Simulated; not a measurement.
Reactions of `OC(=S)[O][GeH3]`.

Program: an electronic-structure code. Geometries: PBE0-D4/def2-TZVP. ΔE: electronic, gas phase. CCSD(T)/CBS adds triple-zeta CCSD(T) − MP2 to the extrapolated MP2 energy (def2 sets, frozen cores). This one scheme is used for every species. Functionals use def2-TZVPP. For Ge, Se outer-core shells are correlated without core-valence functions, which leaves a few kJ/mol of doubt a bond. Scalar relativity is left out up to krypton. Each species was taken in one conformer, which may not be the lowest.

```csv
reaction,PBE0-D4 (kJ/mol),MP2/CBS(def2) (kJ/mol),CCSD(T)/CBS(def2) (kJ/mol)
`OC(=S)[O][GeH3]` + `NC(=O)S` → `O=C(S)[NH][GeH3]` + `OC(O)=S`,6,5,6
`OC(=S)[O][GeH3]` + `C=CC` → `C=C(C)C(O)=S` + `[OH][GeH3]`,-4,-18,-11
`OC(=S)[O][GeH3]` + NH₃ → `NC(O)=S` + `[OH][GeH3]`,-26,-23,-20
`OC(=S)[O][GeH3]` + `[SiH3][SeH]` → `[SiH3][Se][GeH3]` + `OC(O)=S`,-39,-35,-31
`OC(=S)[O][GeH3]` + `C[SeH]` → `C[Se][GeH3]` + `OC(O)=S`,-33,-27,-24
`OC(=S)[O][GeH3]` + `O=C(O)C[SiH3]` → `O=C(O)[CH2][GeH3]` + `OC(=S)O[SiH3]`,-57,-64,-60
`OC(=S)[O][GeH3]` + `[AlH2][NH][SiH3]` → `[AlH2][NH][SiH2][GeH3]` + `OC(O)=S`,5,22,18
`OC(=S)[O][GeH3]` + `O[SiH](F)S` → `O[SiH](F)[S][GeH3]` + `OC(O)=S`,-26,-20,-18
```

Largest T1 diagnostic: 0.016, for `OC(O)=S`.

Wall-clock times of runs on species here (4 to 12 atoms): PBE0-D4/def2-TZVPP single point (20 runs), 0.4 to 4.1 s each; PBE0-D4/def2-TZVP vibrational analysis (15 runs), 7.5 s to 3.6 min each. They ran on 2 to 4 threads of various AMD EPYC, Arm Neoverse and Intel Xeon processors (where recorded). Some hosts were shared, so the times are rough. The program was a development build.
